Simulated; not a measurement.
Question: Charge is removed step by step from the 5s down level of the tungsten ion W3+, starting from [Kr] 4d10 4f14 5s(up 1, down 1) 5p6 5d3. Level of theory: scalar-relativistic Kohn-Sham, BLYP, spin-polarised, spherical densities, point nucleus; open shells are filled with parallel spins first (spin-orbit coupling, left out, can overturn this in heavy ions) (a radial shooting solver on a logarithmic mesh with Libxc functionals). At the starting occupation the eigenvalue is -106.97 eV. Estimate the energy to remove one whole electron from this level, the eigenvalue at the end, and how far E(n) bends from a straight line.

Answer: Delta-SCF 115.16 eV; final eigenvalue -123.65 eV; the deviation from the straight line is -2.086 eV at 0.5 electron removed, the largest on the grid computed. Slater's transition state (half an electron removed) gives 115.19 eV. Integrating minus the eigenvalue over the occupation (Janak's theorem) gives 115.23 eV. In this scalar-relativistic scheme the density is built from large components alone, so the theorem holds only approximately. The mean slope of the eigenvalue, de/dn, is 16.7 eV per electron.

Timing: 9 timed runs behind this took 0.4 to 0.42 s of wall time each (median 0.41 s), on one thread (processor not recorded).
